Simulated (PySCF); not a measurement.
A side-by-side comparison of computed properties.

First species: C5H12Si2.
Z-matrix (Å and degrees, GFN2-xTB geometry), rows numbered from 1:
```
C 
C   1  1.3275
C   2  1.4995  1  122.28
C   2  1.4752  1  121.58  3   179.32
Si  4  1.8921  2  116.00  1  -128.01
C   4  1.3391  2  119.53  1    51.70
Si  6  1.8784  4  128.38  2   179.14
H   1  1.0771  2  121.60  3  -178.62
H   1  1.0776  2  121.96  3     0.28
H   3  1.0898  2  110.31  1   112.75
H   3  1.0895  2  110.16  1  -128.44
H   3  1.0875  2  110.79  1    -7.79
H   5  1.4679  4  109.78  2   -80.88
H   5  1.4680  4  108.02  2    37.91
H   5  1.4615  4  110.56  2   157.71
H   6  1.0883  4  116.47  2     0.84
H   7  1.4662  6  111.21  4    65.75
H   7  1.4667  6  107.45  4  -175.23
H   7  1.4660  6  110.64  4   -56.15
```

Second species: C5H12Si2.
Cartesian coordinates in Å at the GFN2-xTB level; atoms count from 1:
```xyz
19
C5H12Si2 angstrom
C      0.4367    2.7959   -0.9706
C      0.5172    1.6236   -0.7372
C      0.6312    0.2255   -0.3930
Si     2.2748    0.0111    0.5802
C     -0.6311   -0.2388    0.3554
C     -0.4689   -1.6567    0.8950
Si    -2.1704   -0.1290   -0.7750
H      0.3543    3.8160   -1.2008
H      0.7152   -0.3437   -1.3276
H      2.0903    0.4997    1.9476
H      2.6675   -1.4004    0.5915
H      3.3107    0.7894   -0.0986
H     -0.7711    0.4330    1.2103
H     -0.2287   -2.3484    0.0892
H      0.3273   -1.7092    1.6377
H     -1.3900   -1.9951    1.3669
H     -2.3484    1.2307   -1.2753
H     -1.9795   -1.0533   -1.8978
H     -3.3469   -0.5410   -0.0052
```

Levels: PBE0/def2-SVPD for dipole moment, HOMO energy, LUMO energy, HOMO–LUMO gap, static isotropic polarisability and electronic spatial extent ⟨r²⟩ about the centre of nuclear charge; TDDFT PBE0/def2-SVPD for lowest singlet excitation; TDA PBE0/def2-SVPD for lowest triplet excitation (Tamm–Dancoff); GFN2-xTB for rotational constant A and rotational constant C. Geometries: GFN2-xTB. Each structure is a single optimised conformer of the isolated species, non-relativistic unless stated. Electronic properties by PySCF.

The conformers computed, where there is a choice (atom-mapped SMILES and torsion angles):
- `[CH2:1]=[C:2]([CH3:3])/[C:4]([SiH3:5])=[CH:6]/[SiH3:7]`: C1–C2–C4–Si5 -128°
- `[CH:1]#[C:2][C@@H:3]([SiH3:4])[C@H:5]([CH3:6])[SiH3:7]`: C2–C3–C5–C6 -172°

**Question.** Which of the two has the higher dipole moment, and by how much?

**Answer.** The first: 0.88 D against 0.68 D, a difference of 0.20 D.

**Question.** Which of the two has the higher rotational constant C, and by how much?

**Answer.** The second: 0.864 GHz against 0.837 GHz, a difference of 0.027 GHz.

**Question.** Which of the two has the higher HOMO–LUMO gap, and by how much?

**Answer.** The second: 7.59 eV against 5.92 eV, a difference of 1.67 eV.

**Question.** Which of the two has the higher HOMO energy, and by how much?

**Answer.** The first: -7.07 eV against -7.30 eV, a difference of 0.23 eV.

**Question.** Which of the two has the higher T1 energy, and by how much?

**Answer.** The second: 5.28 eV against 3.50 eV, a difference of 1.78 eV.

**Question.** Which has the higher static isotropic polarisability?

**Answer.** The first: 117.4 au against 112.5 au, a difference of 4.9 au.

**Question.** Which of the two has the higher LUMO energy, and by how much?

**Answer.** The second: 0.29 eV against -1.15 eV, a difference of 1.44 eV.

**Question.** Which has the higher rotational constant A?

**Answer.** The first: 2.398 GHz against 2.129 GHz, a difference of 0.269 GHz.

On the first: The principal polarisabilities are 91.6, 120.2 and 140.3 au; their mean is the isotropic value. No computed singlet falls in the visible range (750 to 380 nm, 1.65 to 3.26 eV); S1 lies 1.77 eV above its blue end.

On the second: A dipole of 0.68 D is allowed in C1, and pure rotational transitions are dipole-allowed. The principal polarisabilities are 89.3, 122.2 and 126.1 au; their mean is the isotropic value.

Cost: of two timed runs behind this (TDDFT PBE0/def2-SVPD; inputs of 19 atoms), the shorter took 74 s of wall time and the longer 1.7 min, on one thread of Arm Neoverse N1 or Arm Neoverse V1. The hosts were shared with other jobs.
